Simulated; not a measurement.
Match the barriers

Saddle point of C₂H₁₀SSi, singlet (CH₆SSi ([CH3][SiH2][SH]) + CH₄ → C₂H₈Si (C[SiH2]C) + H₂S; bonds formed: Si1–C7, S2–H6; bonds broken: Si1–S2, H6–C7), PBE0-D4/def2-TZVP structure:

| atom | x (Å) | y (Å) | z (Å) |
| --- | --- | --- | --- |
| Si1 | -0.7765 | -0.2033 | 0.2665 |
| S2 | 1.1990 | -1.8800 | 0.1535 |
| H3 | -1.8335 | 0.7991 | -0.1204 |
| H4 | -1.5480 | -1.4631 | 0.3484 |
| C5 | 0.0274 | 0.6179 | 1.7328 |
| H6 | 0.4467 | -0.6751 | -0.9649 |
| C7 | -0.0730 | 0.2240 | -1.7346 |
| H8 | 2.2008 | -1.0251 | 0.4238 |
| H9 | 0.8634 | 1.2392 | 1.3997 |
| H10 | -0.6969 | 1.2716 | 2.2258 |
| H11 | 0.4182 | -0.1220 | 2.4300 |
| H12 | -1.0247 | 0.0278 | -2.2253 |
| H13 | 0.0619 | 1.2860 | -1.5319 |
| H14 | 0.7352 | -0.0971 | -2.4035 |

Computed with an electronic-structure code (basis: def2-TZVPP, with def2-QZVPP for the basis limit); correlated methods freeze the cores. B3LYP uses VWN-RPA correlation. Extrapolation: Hartree–Fock as exp(−7.88 √X), correlation as X^−2.97. Four methods, as single points on the PBE0-D4 structures, gave these electronic barriers from the start structure: 2.647, 3.026, 3.108, 3.897 eV.

(1) The methods were, in alphabetical order, B3LYP-D4, CCSD(T), HF, PBE-D4. Which gave which? (Judge from chemistry; the calculation decides.)

No T1 diagnostic of these runs exceeds 0.011. The start structure is not quite a true minimum (one mode of 30i cm⁻¹).

Results:

(1) Computed: PBE-D4 2.647; B3LYP-D4 3.026; CCSD(T) 3.108; HF 3.897 eV. For comparison, CCSD(T) at an estimated basis limit (MP2 extrapolated from triple and quadruple zeta, plus CCSD(T) − MP2 in triple zeta) gives 3.064 eV.

Labels in which every atom is bracketed show which atoms are joined, not bond orders.

For scale, one of the runs: CCSD(T)/def2-TZVPP, 286 basis functions, launched by `dft run in.yaml --threads 8 --pin off --events-out ev --progress --plain --max-ram 19148MiB`. Time: 37 s of wall clock on 8 CPU threads of an Intel Xeon 6975P-C; the host was shared. Peak host memory: 8.8 GiB.
